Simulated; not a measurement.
Molecular dynamics of C2H11AlO2

input.yaml

```yaml
crystal:
  periodic: [false, false, false]
  atoms:
    - { symbol: Al, position_ang: [-0.356, 0.2602, -0.4595] }
    - { symbol: H, position_ang: [1.6229, 0.3563, -0.1587] }
    - { symbol: C, position_ang: [-0.6276, -0.9599, -2.0012] }
    - { symbol: C, position_ang: [-1.0489, 2.0395, 0.094] }
    - { symbol: H, position_ang: [0.8079, -0.9894, 1.6441] }
    - { symbol: O, position_ang: [-0.4255, -0.9988, 1.3178] }
    - { symbol: H, position_ang: [1.949, -0.115, 0.6412] }
    - { symbol: O, position_ang: [2.0682, -0.8104, 1.7102] }
    - { symbol: H, position_ang: [-1.4875, -0.6999, -2.6246] }
    - { symbol: H, position_ang: [-0.7752, -1.9929, -1.6745] }
    - { symbol: H, position_ang: [0.2443, -0.9645, -2.662] }
    - { symbol: H, position_ang: [-0.3261, 2.8157, -0.1752] }
    - { symbol: H, position_ang: [-1.9934, 2.3252, -0.3755] }
    - { symbol: H, position_ang: [-1.1969, 2.1239, 1.1746] }
    - { symbol: H, position_ang: [-0.9197, -0.7435, 2.0919] }
    - { symbol: H, position_ang: [2.4646, -1.6466, 1.4575] }
magnetization:
  spin_polarized: true
basis:
  gaussian: { orbitals: STO-3G }
hamiltonian:
  xc: pbe0
  dispersion: d4
md:
  timestep: 0.5
  n_steps: 150
  ensemble: nve
  temperature: 600.0
  initial_velocities: maxwell_boltzmann
  seed: 653242
```

Run as:

```bash
$ dft run input.yaml --threads 1 --pin off --max-ram 2048MiB --backend cpu --events-out ev --progress --plain --runs-dir out
```

It starts from a rough guess of a transition structure, not a stationary point.

Output, in part (step lines, the closing report, with atoms numbered from 0):

```
md step     0: t =     0.00 fs  T =   600.0 K  F+E_penalty+E_count = -12771.73080127 eV  E_kin = 1.085784 eV  conserved = -12770.64501728 eV  (25 SCF iters)
[... lines left out ...]
Total energy: -12772.22471357 eV, -469.3706008988 hartree
Atom 0 at    -0.554698     0.038900    -0.271854 Å, force     0.154318    -1.740715     1.281365 eV/Å
Atom 1 at     1.731650     0.849405    -0.292201 Å, force     0.209208    -0.088313    -0.134374 eV/Å
Atom 2 at    -0.600009    -0.737759    -2.036205 Å, force    -1.731528    -1.305056     0.916500 eV/Å
Atom 3 at    -0.746554     1.869245     0.016018 Å, force    -0.646376     1.879826    -0.453510 eV/Å
Atom 4 at     1.111550    -0.819329     1.530947 Å, force    -0.539054    -0.007654     0.485499 eV/Å
Atom 5 at    -0.471507    -1.003433     1.163207 Å, force    -1.291622     0.693000     1.292727 eV/Å
Atom 6 at     2.005878     0.446756     0.278967 Å, force     0.021850    -0.284931     0.386320 eV/Å
Atom 7 at     2.114117    -0.604311     1.736064 Å, force     0.354223    -1.714374    -1.417205 eV/Å
Atom 8 at    -1.144310     0.021679    -2.583322 Å, force     0.026021     0.335703    -0.831509 eV/Å
Atom 9 at    -1.224660    -1.685296    -2.174519 Å, force     1.042542     1.381258     0.629963 eV/Å
Atom 10 at     0.345248    -0.927167    -2.518815 Å, force     0.625563     0.128726    -0.248057 eV/Å
Atom 11 at     0.156367     2.477669    -0.102073 Å, force     0.225870    -0.404998    -0.338240 eV/Å
Atom 12 at    -1.442908     2.259085    -0.755271 Å, force     0.178770     0.012315     0.517093 eV/Å
Atom 13 at    -1.111132     2.217177     0.987498 Å, force    -0.404686    -0.478776     0.052961 eV/Å
Atom 14 at    -1.156044    -0.748532     1.983216 Å, force     2.363931    -0.153415    -2.922071 eV/Å
Atom 15 at     2.506892    -1.514303     1.351090 Å, force    -0.589030     1.747406     0.782536 eV/Å
Dipole moment:    -0.476445    -0.102870    -0.148782 e Å
```

The steps, from the saved trajectory:

```tsv
time (fs)	T (K)	potential energy less start (eV)	conserved less start (meV/atom)
0	600	0.000	0.00
2.5	691	-0.165	-0.08
5	965	-0.662	-0.14
7.5	916	-0.581	-0.58
10	761	-0.295	-0.23
12.5	1115	-0.936	-0.18
15	1109	-0.924	-0.17
17.5	942	-0.617	0.19
20	1025	-0.775	-0.33
22.5	893	-0.532	-0.09
25	787	-0.341	-0.18
27.5	717	-0.217	-0.36
30	512	0.161	0.03
32.5	560	0.068	-0.29
35	429	0.312	0.18
37.5	530	0.126	-0.11
40	435	0.302	0.19
42.5	701	-0.190	-0.46
45	709	-0.196	0.05
47.5	798	-0.359	-0.04
50	864	-0.481	-0.21
52.5	706	-0.187	0.26
55	709	-0.202	-0.28
57.5	548	0.094	0.00
60	533	0.120	-0.07
62.5	636	-0.071	-0.40
65	562	0.071	0.15
67.5	849	-0.458	-0.45
70	909	-0.564	-0.31
72.5	853	-0.460	-0.11
75	870	-0.494	-0.36
```

The run went to its last step. The conserved energy stayed within 0.71 meV per atom of its start (net change -0.36 meV per atom), so the integration is sound. A run of 0.075 ps of so small a system gives no equilibrium averages. The orbitals were unrestricted but ended closed-shell. Limits of this set-up: minimal basis.

The planned step would form Al1–O6, H5–O8, H2–H7 and break Al1–H2, H5–O6, H7–O8. These pairs go: Al1–O6 2.18 → 1.78 Å, H5–O8 1.27 → 1.05 Å, H2–H7 0.98 → 0.75 Å, Al1–H2 2.00 → 2.43 Å, H5–O6 1.28 → 1.64 Å, H7–O8 1.28 → 1.80 Å. In the last frame they stand as after the step (other bonds may differ from the relaxed reactants and products). It ends as C2H7AlO + H2 + H2O. Pairs count as bonded within 1.25 times the sum of covalent radii (0.12 Å more for H–H).

Last frame:

```xyz
16
Properties=species:S:1:pos:R:3
Al -0.555 0.039 -0.272
H 1.732 0.849 -0.292
C -0.600 -0.738 -2.036
C -0.747 1.869 0.016
H 1.112 -0.819 1.531
O -0.471 -1.003 1.163
H 2.006 0.447 0.279
O 2.114 -0.604 1.736
H -1.144 0.022 -2.583
H -1.225 -1.685 -2.175
H 0.345 -0.927 -2.519
H 0.156 2.478 -0.102
H -1.443 2.259 -0.755
H -1.111 2.217 0.988
H -1.156 -0.749 1.983
H 2.507 -1.514 1.351
```

Time of the run: 9.8 min on 1 thread of Arm Neoverse V2 (shared host), peak memory 0.15 GiB.
